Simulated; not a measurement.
Reactions of `CC(C)COC(=O)C(C)C`.

Isolated molecules relaxed with PBE0-D4/def2-TZVP; ΔE leaves out vibrations. CBS: MP2 limit from def2 TZ/QZ plus the TZ coupled-cluster correction, frozen cores. This one scheme is used for every species, atoms too. For atomizations the MP2-based limit and the directly extrapolated one differ by several kJ/mol either way, and by 10 to 25 for some Ge, Se and Sn compounds, so smaller differences from it don't rank the levels. No spin–orbit coupling; open shells (•) take unrestricted orbitals. Spin–orbit coupling would lower the free atoms: a little for C, O. One conformer a species, not always the lowest.

Order these by ΔE at CCSD(T)/CBS, lowest first. (Best estimate.)
A. `CC(C)COC(=O)C(C)C` + H₂ → `CC(C)C=O` + `CC(C)CO`
B. `CC(C)COC(=O)C(C)C` + `CCCl` → `CC(C)COC(=O)CCCl` + `CCC`
C. `CC(C)COC(=O)C(C)C` → 8 C• + 16 H• + 2 O•
D. `CC(C)COC(=O)C(C)C` → `CCCCC(=O)OC(C)C`
E. `CC(C)COC(=O)C(C)C` → `COC1(OC)CCCCC1`

D (-6.7 kJ/mol), B (+10.4 kJ/mol), A (+23.5 kJ/mol), E (+81.3 kJ/mol), C (+10723.7 kJ/mol).

Largest T1 diagnostic: 0.012, for `CC(C)C=O`.

Wall-clock times of runs on species here: PBE0-D4/def2-TZVP vibrational analysis (4 runs), 0.15 s to 2.2 min each. They ran on 2 to 4 threads of Arm Neoverse V1 or Intel Xeon Platinum 8375C (where recorded). Some shared hosts; development build.
